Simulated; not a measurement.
Kinetic energies: the exact non-interacting value of the Kohn-Sham orbitals and orbital-free approximations, as 100 (|E| - |E exact|)/|E exact|, negative where the magnitude is too small. Species: Mt4+ [Rn] 5f14 6d5; Hg+ [Xe] 4f14 5d10 6s1. Method: non-relativistic Kohn-Sham, exchange-only PBE, spin-polarised, spherical densities, point nucleus; computed with a radial shooting solver on a logarithmic mesh with Libxc functionals. Every spin shell is full or empty, so the densities are truly spherical. Functionals are evaluated on that one density, not self-consistently.

[
 {"functional": "exact (hartree)", "Mt4+": "38379.2", "Hg+": "18407.6"},
 {"functional": "Thomas-Fermi", "Mt4+": "-4.17", "Hg+": "-4.62"},
 {"functional": "von Weizsacker", "Mt4+": "-68.11", "Hg+": "-64.60"},
 {"functional": "TF + vW/5", "Mt4+": "+2.21", "Hg+": "+2.46"},
 {"functional": "LC94", "Mt4+": "+0.04", "Hg+": "+0.02"},
 {"functional": "Thakkar", "Mt4+": "-0.85", "Hg+": "-0.78"},
 {"functional": "Pearson", "Mt4+": "-0.74", "Hg+": "-0.84"},
 {"functional": "PG1", "Mt4+": "+11.02", "Hg+": "+12.40"},
 {"functional": "DePristo-Kress", "Mt4+": "-0.20", "Hg+": "-0.20"},
 {"functional": "Ernzerhof", "Mt4+": "-0.44", "Hg+": "-0.48"}
]

Timing: of two timed runs behind this, the shorter took 0.27 s of wall time and the longer 0.31 s, on one thread (processor not recorded).
